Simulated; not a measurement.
Correlation energies from several functionals, in hartree. Species: Hf4+ [Xe] 4f14; Og [Rn] 5f14 6d10 7s2 7p6. Method: non-relativistic Kohn-Sham, exchange-only PBE, spin-polarised, spherical densities, point nucleus; computed with a radial shooting solver on a logarithmic mesh with Libxc functionals. Every spin shell is full or empty, so the densities are truly spherical. Functionals are evaluated on that one density, not self-consistently.

functional,Hf4+,Og
PW92,-7.1709,-12.883
VWN5,-7.2010,-12.931
PZ,-7.1753,-12.904
Wigner,-3.7058,-6.4035
PBEsol,-4.6632,-8.7193
P86,-4.6782,-8.7810
PW91,-4.4718,-8.3862
AM05,-6.7437,-12.232
SCAN,-4.2035,-7.9046
r2SCAN,-4.2196,-7.9088
B95,-5.1855,-9.8508
Tao-Mo,-4.0609,-7.7178

Cost: of two timed runs behind this, the shorter needed 0.37 s of wall time and the longer 0.53 s, on one thread (processor not recorded).
